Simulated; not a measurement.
Results of a calculation; reference values are marked as such.
Fm59+, 41 electrons, occupied as [Kr] 4d5. Code: a radial shooting solver on a logarithmic mesh with Libxc functionals. Model: scalar-relativistic Kohn-Sham, PBE, spin-unpolarised, spherical densities, point nucleus.

Radial electron density D(r) = 4 pi r^2 rho(r):

```
   r/bohr * D(r) (the largest magnitude, 200, reaches the edge; | marks zero)
 0.001452 |              *
 0.001637 |                *
 0.001845 |                  *
 0.002081 |                    *
 0.002346 |                       *
 0.002645 |                         *
 0.002958 |                           *
 0.003336 |                              *
 0.003761 |                                *
  0.00424 |                                   *
 0.004781 |                                     *
  0.00539 |                                      *
 0.006029 |                                       *
 0.006798 |                                        *
 0.007665 |                                        *
 0.008642 |                                       *
 0.009744 |                                      *
   0.0109 |                                     *
  0.01229 |                                    *
  0.01385 |                                   *
  0.01562 |                                  *
  0.01761 |                                   *
  0.01986 |                                      *
  0.02221 |                                         *
  0.02504 |                                             *
  0.02824 |                                                 *
  0.03184 |                                                    *
   0.0359 |                                                      *
  0.04047 |                                                     *
  0.04527 |                                                   *
  0.05104 |                                               *
  0.05755 |                                           *
  0.06489 |                                         *
  0.07316 |                                          *
  0.08183 |                                             *
  0.09226 |                                                *
    0.104 |                                                  *
   0.1173 |                                               *
   0.1322 |                                         *
   0.1491 |                                *
   0.1668 |                         *
    0.188 |                    *
    0.212 |                   *
    0.239 |                   *
   0.2695 |                   *
   0.3039 |                *
   0.3399 |           *
   0.3832 |      *
   0.4321 |  *
   0.4872 |*
   0.5493 *
   0.6193 *
   0.6927 *
    0.781 *
   0.8806 *
```

D(r) has 4 maxima, at r = 0.00713, 0.0371, 0.104, 0.247 bohr, and minima at 0.0150, 0.0670, 0.209 bohr, inside which lie 1.81, 10.76, 29.37 electrons.

The run behind this took 0.11 s of wall time on one thread (processor not recorded).
